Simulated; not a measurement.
Reactions of C2H6BClO, SMILES `OBCCCl`.

Isolated molecules relaxed with PBE0-D4/def2-TZVP; ΔE leaves out vibrations. CCSD(T)/CBS is the MP2 limit (def2-TZVPP, def2-QZVPP) plus CCSD(T) − MP2 in def2-TZVPP, frozen cores. This one scheme is used for every species. DFT in def2-TZVPP. B3LYP here is the variant with VWN-RPA as its local correlation; programs differ in this. def2 core potentials past Kr. For Br, Mg, Sn outer-core shells are correlated without core-valence functions, which leaves a few kJ/mol of doubt a bond. Scalar relativity is left out up to krypton. One conformer a species, not always the lowest.

```
                                         reaction  ωB97M-V (kJ/mol)  ωB97X-V (kJ/mol)  B3LYP-D4 (kJ/mol)  MP2/CBS(def2) (kJ/mol)  CCSD(T)/CBS(def2) (kJ/mol)
 `OBCCCl` + `[OH][SnH3]` → `OB[O][SnH3]` + `CCCl`              -150              -149               -153                    -151                        -151
               `OBCCCl` + CH₃SH → `CSBO` + `CCCl`               -68               -69                -72                     -74                         -70
      `OBCCCl` + `FCOCCCl` → `OBOCF` + `ClCCCCCl`              -163              -160               -163                    -173                        -167
`OBCCCl` + `COC(OC)OC` → `COC(CCl)(OC)OC` + `CBO`               -10                -8                 -6                     -10                          -9
`OBCCCl` + `[MgH][Br]` → `BCCCl` + `[OH][Mg][Br]`                41                38                 38                      18                          27
          `OBCCCl` + `NC=O` → `NC(=O)CCl` + `CBO`               -25               -25                -25                     -23                         -23
```

Largest T1 diagnostic: 0.016, for `NC=O`.

Wall-clock times of runs on species here (3 to 20 atoms): PBE0-D4/def2-TZVPP single point (17 runs), 0.3 to 4.4 s each on 2 to 4 threads, plus one NVIDIA H100 GPU for 3 of the runs; PBE0-D4/def2-TZVP vibrational analysis (13 runs), 7 s to 3.4 min each on 2 to 4 threads, plus one NVIDIA H100 GPU for one of the runs. They ran on various AMD EPYC, Arm Neoverse and Intel Xeon processors (where recorded). Some hosts and some GPUs were shared, so the times are rough. The program was a development build.
